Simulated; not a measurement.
Results of a calculation; reference values are marked as such.
The polonium ion Po26+, 58 electrons, occupied as [Kr] 4d10 4f12 (the NIST ground configuration). Code: a radial shooting solver on a logarithmic mesh with Libxc functionals. Model: Dirac Kohn-Sham, BLYP, spin-unpolarised, spherical densities, finite nucleus; open shells fill j = l - 1/2 first; Fermi nuclear charge, rms radius 5.5628 fm.

Spin-orbit splittings of the eigenvalues, e(l+1/2) - e(l-1/2), with zeta = 2 splitting/(2l+1) and mean radii in bohr:

2p: occ. 6; splitting (eV) 2459; zeta (eV) 1639; <r> j=l-1/2 0.05289; <r> j=l+1/2 0.06206
3p: occ. 6; splitting (eV) 554.1; zeta (eV) 369.4; <r> j=l-1/2 0.1584; <r> j=l+1/2 0.1750
3d: occ. 10; splitting (eV) 117.3; zeta (eV) 46.90; <r> j=l-1/2 0.1517; <r> j=l+1/2 0.1567
4p: occ. 6; splitting (eV) 142.9; zeta (eV) 95.29; <r> j=l-1/2 0.3643; <r> j=l+1/2 0.3965
4d: occ. 10; splitting (eV) 27.49; zeta (eV) 11.00; <r> j=l-1/2 0.3946; <r> j=l+1/2 0.4042
4f: occ. 12; splitting (eV) 6.940; zeta (eV) 1.983; <r> j=l-1/2 0.3933; <r> j=l+1/2 0.3978
5p: occ. 0; splitting (eV) 43.78; zeta (eV) 29.19; <r> j=l-1/2 0.7287; <r> j=l+1/2 0.7767

Time and hardware: the run behind this took 0.1 s on one thread (processor not recorded).
